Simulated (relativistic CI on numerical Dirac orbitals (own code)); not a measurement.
Method of calculation: Dirac-Coulomb-Breit CI, KLI orbitals optimised for each configuration, a model potential for QED, valence Slater integrals scaled by 0.85, P86 correlation energy added to each configuration (own radial code, finite nucleus).

CI space (outside the closed core [Rn] 5f14): 6d¹⁰7s, 6d⁹7s², 6d¹⁰7p, 6d¹⁰7d, 6d⁹7s6f, 6d⁹7s7p, 6d¹⁰7f, 6d¹⁰8s, 6d¹⁰6f, 6d¹⁰8p, 6d⁹7s8s, 6d⁹7s7d, 6d¹⁰9s, 6d¹⁰8d, 6d⁹7s8p, 6d¹⁰5g, 6d¹⁰9p, 6d¹⁰10s, 6d¹⁰8f, 6d¹⁰9d, 6d⁹7s9s. Double excitations out of closed p, d and f shells are left out; levels of such configurations are missing from the list, as are those of other unlisted configurations, and high levels can miss mixing partners.

At this charge configurations can still be misplaced by up to about 7 % of their energy. Levels and lines within the n = 5 or 6 shells can be off by up to 10 % or somewhat more, and those that change n by about 2 %, since core polarisation is missing.

Outline of the computed level scheme of Lv VI. Lowest level of each configuration: 6d¹⁰7s ²S1/2 at 0.0000 eV; 6d⁹7s² ²D5/2 at 7.1547 eV; 6d¹⁰7p ²P°1/2 at 12.9576 eV; 6d⁹7s7p ⁴P°5/2 at 17.9185 eV; 6d¹⁰8s ²S1/2 at 38.1732 eV; 6d¹⁰7d ²D3/2 at 38.5573 eV; 6d¹⁰6f ²F°7/2 at 38.6815 eV; 6d¹⁰8p ²P°1/2 at 42.6062 eV; 6d⁹7s6f ⁴P°1/2 at 43.3184 eV.

Some strong electric-dipole decays among the lowest 43 levels: 6d⁹7s7p ²D°3/2 → 6d⁹7s² ²D3/2 (2.9e+10 s⁻¹); 6d⁹7s7p ²D°5/2 → 6d⁹7s² ²D5/2 (2.7e+10 s⁻¹); 6d⁹7s7p ²P°1/2 → 6d⁹7s² ²D3/2 (2.7e+10 s⁻¹); 6d⁹7s7p ²F°7/2 → 6d⁹7s² ²D5/2 (2.6e+10 s⁻¹); 6d⁹7s7p ²P°3/2 → 6d⁹7s² ²D5/2 (2.6e+10 s⁻¹); 6d¹⁰7d ²D3/2 → 6d¹⁰7p ²P°1/2 (1.7e+10 s⁻¹); 6d⁹7s7p ²P°1/2 → 6d¹⁰7s ²S1/2 (1.5e+10 s⁻¹); 6d⁹7s7p ²F°5/2 → 6d⁹7s² ²D3/2 (1.5e+10 s⁻¹).

LS names give the leading component of a level, which can be under half, so a name can repeat, a term be missing and a line seem to break the LS rules.

Run time: the run behind this took 4.9 s on one thread of Intel Xeon Platinum 8375C (Ice Lake). The host was shared with other jobs, which can slow a run.
